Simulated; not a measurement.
Q: These are the eigenvalues of the occupied orbitals of an atom or ion with whole-number occupations (Ry). Method: Dirac Kohn-Sham, B86b exchange with PBE correlation, spin-unpolarised, spherical densities, point nucleus; computed with a radial shooting solver on a logarithmic mesh with Libxc functionals.

orbital  eigenvalue
1s1/2     -11077.38
2s1/2     -2406.527
2p1/2     -2337.753
2p3/2     -1882.617
3s1/2     -849.4675
3p1/2     -819.6659
3p3/2     -707.9789
3d3/2     -665.2151
3d5/2     -643.5915
4s1/2     -415.3044
4p1/2     -402.0818
4p3/2     -362.9298

Which element is it, and in what charge state? The configuration may be excited. Open shells, if any, fill j = l - 1/2 first.

A: Z = 101, mendelevium, charge +68: Md68+ in [Ar] 3d10 4s2 4p3. The list shows which subshells hold electrons but not how many an open one holds; the 1s level, -5538.7 hartree, gives Z - s = 105.2 by -(Z - s)^2/2, which with screening and relativity narrows Z to a few neighbours, and the depths of the outer levels then fix element, charge and occupations together.

The run behind this took 0.07 s of wall time on one thread (processor not recorded).
